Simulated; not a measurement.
The same path of F3HSi + H3N (9 atoms, charge 0, multiplicity 1) was run twice with different band settings. Lost on the way: Si1–H2, H6–N7. Made: Si1–N7, H2–H6.

Level of theory: UKS B3LYP-D4/def2-SVP.

Relaxed end points:

```xyz
9
Properties=species:S:1:pos:R:3
Si -0.867 -0.976 -0.350
H 0.410 -1.688 -0.294
F -2.039 -1.991 -0.759
F -1.264 -0.339 1.070
F -0.853 0.199 -1.446
H 1.858 0.553 0.454
N 1.313 1.413 0.515
H 0.573 1.264 1.200
H 0.868 1.565 -0.389
```

```xyz
9
Properties=species:S:1:pos:R:3
Si -1.227 0.030 -0.294
H 2.709 -1.418 0.931
F -1.096 -1.187 -1.329
F -1.729 -0.502 1.132
F -2.416 0.950 -0.865
H 2.118 -0.994 0.701
N 0.266 0.795 -0.108
H 0.495 1.329 0.723
H 0.880 0.998 -0.889
```

Common settings: movable images 5; climbing image yes; spring 5.0 eV/Å²; optimiser quadratic models (default); start path through a guess of the saddle point; iteration limit 60; end points relaxed.

| run | force threshold |
| --- | --- |
| 1 | 0.05 eV/Å |
| 2 | 0.5 eV/Å |

Q: What does each run give, and how far can it be trusted?

A: Run 1: converged after 13 iterations, highest image 1.615 eV above the first end. Neighbouring images differ by up to 1.8 eV, so the band resolves the path poorly. A vibrational analysis at the climbing image gives one clearly imaginary mode, 1470i cm⁻¹: a first-order saddle point.
Run 2: converged after 6 iterations, highest image 1.638 eV above the first end. The threshold of 0.5 eV/Å is loose, so the images may lie well off the minimum-energy path. Neighbouring images differ by up to 1.7 eV, so the band resolves the path poorly. The order of the stationary point at the top wasn't checked.
The orbitals were unrestricted but ended closed-shell.

Wall times: B3LYP-D4/def2-SVP relaxation (2 runs, 9 atoms), 14 to 44 s each; B3LYP-D4/def2-SVP vibrational analysis, 83 s; B3LYP-D4/def2-SVP path search (2 runs, 9 atoms), 83 s to 2.6 min each. They ran on 2 threads of Intel Xeon Platinum 8375C (Ice Lake). Launch command: `dft run input.yaml --threads 2 --pin off --max-ram 3072MiB --backend cpu --events-out ev --progress --plain --runs-dir out`. Each time covers all that its run computed. The hosts were shared, so the times are rough. The program was a development build.
